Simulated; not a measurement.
Reaction R1 + R2 → P1, each structure at its B3LYP-D3(BJ)/def2-TZVP stationary point, reached from a drawn start (curvature not checked).
P1, FH4N (SMILES F.N) (charge 0, multiplicity 1, Z-matrix in Å and degrees):
```
N
H 1 1.0140
H 1 1.0140 2 107.87
H 1 1.0140 2 107.87 3 -116.29
H 1 1.6757 2 111.02 3 121.86
F 5 0.9622 2 155.10 1 180.00
```
R1: HF (SMILES F), charge 0, multiplicity 1.
R2: NH3 (SMILES N), charge 0, multiplicity 1.

P less R. No zero-point or thermal terms. One arrangement of each flexible species, with no search for the lowest. No counterpoise correction.

Frozen-core correlation throughout.

Run with an electronic-structure code (Gaussian orbitals). No computed number here is a measurement.

Total energies in hartree:

```tsv
structure	PBE/def2-TZVPPD	r2SCAN/def2-TZVPPD	CCSD(T)/aug-cc-pVTZ
P1	-156.932070	-157.020792	-156.850337
R1	-100.396644	-100.448730	-100.349563
R2	-56.512626	-56.549818	-56.480520
```

Q: Work out the reaction energy at each level in kJ/mol (1 hartree = 2625.49964 kJ/mol), and say how far PBE/def2-TZVPPD lies from CCSD(T)/aug-cc-pVTZ.

A: 
- PBE/def2-TZVPPD: (-156.932070) − (-100.396644) − (-56.512626) = -0.022800 hartree = -59.9 kJ/mol
- r2SCAN/def2-TZVPPD: (-157.020792) − (-100.448730) − (-56.549818) = -0.022244 hartree = -58.4 kJ/mol
- CCSD(T)/aug-cc-pVTZ: (-156.850337) − (-100.349563) − (-56.480520) = -0.020254 hartree = -53.2 kJ/mol
PBE/def2-TZVPPD less CCSD(T)/aug-cc-pVTZ: -6.7 kJ/mol. CCSD(T)/aug-cc-pVTZ is the level counted from, the highest shown, and no exact or measured value.

The program is a first-principles code.
